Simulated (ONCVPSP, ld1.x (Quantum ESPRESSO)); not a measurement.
# Hardness and transferability of assorted potentials

Generated with ld1.x 7.5 (TM, RRKJ, ultrasoft, PAW), atompaw 4.2 or ONCVPSP 4.0.1. The cutoff is in Ry: for ld1.x and atompaw files where the sum of valence levels is converged to 10 mRy in a Bessel basis, for ONCV files where the hardest occupied wave has 1 mHa per electron of residual kinetic energy. The error is the largest all-electron minus pseudo excitation energy over each file’s own four to seven test configurations (ionisations up to +4, promotions, holes and added fractions of an electron), all of which were solved. The labels leave out finer settings (local radius, basis sizes, second energies), which also bear on the numbers. Spin-polarised tests are not counted. The rows are a selection from randomly drawn settings: files with unsolved tests, undetermined cutoffs or missed reference levels are left out.

A true bound ghost makes a file unfit for plane-wave use even where its test errors are small: the radial tests pick states by their node count and pass the ghost by.

| element | potential | cutoff (Ry) | largest error (meV) | bound ghosts |
| --- | --- | --- | --- | --- |
| F | ONCV, PBE, non-relativistic, rc 0.76/1.40 (sp), local smoothed, core correction no, reference 2s2 2p4, qcut 7.9/12.1, projectors 3/2 | 568 | +525 | s |
| P | ONCV, PBE, scalar-relativistic, rc 1.00/0.75/0.75 (spd), local d, core correction yes, reference 2s2 2p6 3s2 3p3, qcut 11.2/22.2/12.7, projectors 3/2/0 | 330 | +7.8 | s |
| Br | ONCV, PBEsol, scalar-relativistic, rc 1.50/0.80/0.95 (spd), local smoothed, core correction yes, reference 3p6 3d10 4s2 4p5, qcut 4.7/15.3/17.7, projectors 2/2/2 | 248 | -31 | s |
| La | ONCV, LDA (Perdew-Zunger), scalar-relativistic, rc 3.00/1.70/2.40/2.55 (spdf), local smoothed, core correction yes, reference 5s2 5p6 5d1 6s1.5, qcut 3.3/4.1/3.7/5.1, projectors 2/3/2/2 | 84 | -14 | p |
| Ir | ONCV, PBE, scalar-relativistic, rc 1.50/1.30/2.20 (spd), local smoothed, core correction yes, reference 5s2 5p6 5d7 6s2, qcut 7.5/5.2/8.5, projectors 3/2/2 | 269 | -23 | none |
| Pb | TM semilocal, PBEsol, scalar-relativistic, rc 2.26/3.44/1.70/2.82 (spdf), local s, core correction yes, reference 5d10 6s2 6p2 | 55 | -225 | none |

Fill in the row for Li: TM, PBE, scalar-relativistic, rc 3.10/4.20/3.55 (spd), local p, core correction no, reference 2s1 2p0.

cutoff 6 Ry, largest error +4.5 meV, bound ghosts: none.

Fill in the row for At: TM, PBE, scalar-relativistic, rc 1.70/1.65 (sp), local s, core correction no, reference 6s2 6p4.5.

cutoff 45 Ry, largest error -77 meV, bound ghosts: p, d.

Timing: 8 timed runs behind this took 1.6 to 9.1 s of wall time each (median 6.1 s), on one thread (processor not recorded).
